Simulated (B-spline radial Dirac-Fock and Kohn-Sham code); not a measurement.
Diagram lines of Pa⁷⁰⁺

System: protactinium as Pa⁷⁰⁺, configuration 1s2 2s2 2p6 3s2 3p6 3d3.

The computed values come from a radial finite-basis atomic code: Dirac-Fock ΔSCF + Breit + QED. A line energy is the difference of two single-hole energies; the list is a selection of electric-dipole transitions between resolved j subshells. The model has no electron correlation.

```
 line  energy (keV)  wavelength (Å)
 K-M3       109.272         0.11346
 K-M2       108.333         0.11445
 K-L3        96.041         0.12910
 K-L2        92.409         0.13417
L1-M3        17.617         0.70379
L1-M2        16.678         0.74342
L2-M1        15.611         0.79421
L3-M1        11.979          1.0350
```
